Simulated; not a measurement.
`C[SiH2][O][GeH2][CH3]`. Charge 0, multiplicity 1. Geometry: relaxed with PBE0-D4/def2-TZVP. It is one conformer, not always the lowest.

```xyz
15

C     0.685    1.813    1.025
Si    1.724    0.314    0.631
O     0.804   -0.974    0.224
Ge   -0.309   -1.302   -1.126
C    -2.114   -0.967   -0.496
H    -0.014    1.603    1.838
H     1.322    2.648    1.332
H     0.111    2.137    0.153
H     2.655    0.657   -0.485
H     2.530   -0.074    1.819
H    -0.083   -2.775   -1.505
H     0.077   -0.372   -2.296
H    -2.226    0.083   -0.219
H    -2.842   -1.204   -1.274
H    -2.320   -1.585    0.379
```

Problem. What is the dipole moment at r2SCAN/def2-TZVPP? (Best estimate.)

Solution. The calculation gave: 1.97 D, with components (-1.83, 0.50, -0.54) D in this frame, pointing from negative to positive charge.

Problem. And with PBE, B3LYP, ωB97M-V? (Estimate.)

Solution. The program gave: PBE 1.94 D, B3LYP 1.93 D, ωB97M-V 1.95 D.

Problem. Give the Mulliken charges with r2SCAN, ωB97M-V, B3LYP in def2-TZVPP. (Best estimate.)

Solution. The calculation gave: 
```csv
atom,r2SCAN,ωB97M-V,B3LYP
C1,-0.32,-0.46,-0.39
Si2,0.51,0.42,0.50
O3,-0.51,-0.49,-0.49
Ge4,0.39,0.34,0.40
C5,-0.29,-0.44,-0.38
H6,0.08,0.12,0.10
H7,0.07,0.12,0.10
H8,0.07,0.11,0.09
H9,-0.11,-0.07,-0.11
H10,-0.10,-0.05,-0.10
H11,-0.02,0.01,-0.02
H12,-0.03,0.00,-0.03
H13,0.08,0.12,0.11
H14,0.08,0.13,0.11
H15,0.09,0.14,0.11
```

B3LYP here is the variant with VWN-RPA as its local correlation; programs differ in this.

Wall times of runs on this molecule (15 atoms): PBE0-D4/def2-TZVPP single point, 6 s; wB97M-V/def2-TZVPP single point, 9.5 s; PBE0-D4/def2-TZVP relaxation, 85 s. They ran on one NVIDIA H100 GPU, with 2 threads of AMD EPYC 7R13. The hosts and some GPUs were shared, so the times are rough. The program was a development build.
